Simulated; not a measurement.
Species: Rn3+. Configuration: [Xe] 4f14 5d10 6p5 (not the ground configuration).

Calculated with a radial shooting solver on a logarithmic mesh with Libxc functionals: Dirac Kohn-Sham, PBE, spin-unpolarised, spherical densities, finite nucleus; open shells are shared between the two j in proportion to 2j + 1; Fermi nuclear charge, rms radius 5.6915 fm.

Energy parts (eV):
| part | energy |
|---|---|
| total | -642420.13 |
| kinetic | 760974.14 |
| electron-nucleus | -1633720.63 |
| Hartree | 241838.58 |
| exchange-correlation | -11512.22 |

Orbitals (lengths in bohr, moments of r in powers of bohr; <r^-3> diverges for s and p1/2):
orbital,occ.,eigenvalue (eV),<1/r>,<r^2>,<r^-3>
1s1/2,2,-98390.62,109.2,0.0003154,-
2s1/2,2,-17929.27,27.24,0.004698,-
2p1/2,2,-17261.27,27.20,0.003278,-
2p3/2,4,-14510.82,21.08,0.004452,27700
3s1/2,2,-4422.895,9.968,0.03039,-
3p1/2,2,-4117.596,9.882,0.02747,-
3p3/2,4,-3495.529,8.274,0.03371,6674
3d3/2,4,-2996.366,8.175,0.02553,1178
3d5/2,6,-2866.113,7.830,0.02721,940.5
4s1/2,2,-1080.801,4.253,0.1436,-
4p1/2,2,-945.8028,4.145,0.1446,-
4p3/2,4,-789.4335,3.590,0.1741,1690
4d3/2,4,-570.0973,3.401,0.1776,274.6
4d5/2,6,-540.9576,3.280,0.1875,213.8
4f5/2,6,-254.6851,2.975,0.1936,49.67
4f7/2,8,-247.6412,2.929,0.1991,46.85
5s1/2,2,-235.3324,1.822,0.6621,-
5p1/2,2,-186.3262,1.706,0.7385,-
5p3/2,4,-153.5538,1.505,0.8969,351.2
5d3/2,4,-82.8769,1.260,1.249,43.35
5d5/2,6,-78.3667,1.216,1.328,33.21
5f5/2,0,-16.3042,0.5861,6.095,1.711
5f7/2,0,-16.0822,0.5742,6.308,1.576
6s1/2,0,-52.6953,0.7435,3.455,-
6p1/2,1.66667,-39.7789,0.6525,4.399,-
6p3/2,3.33333,-34.7389,0.5831,5.346,53.75
6d3/2,0,-19.5205,0.4255,9.881,4.859
6d5/2,0,-19.0117,0.4151,10.37,3.805
7p1/2,0,-15.0834,0.3024,20.15,-

The highest occupied level is 6p3/2 at -34.739 eV. The configuration is held as typed, so some empty levels lie below it. The electron density at the nucleus is 3.759e+06 e/bohr^3. Summed over all electrons, <r^2> = 50.92 bohr^2, which gives a Langevin (diamagnetic) susceptibility term of -40.3 x 10^-6 cm^3/mol. The density falls to 0.001 e/bohr^3 at r = 3.88 bohr.

The run behind this took 0.15 s on one thread (processor not recorded).
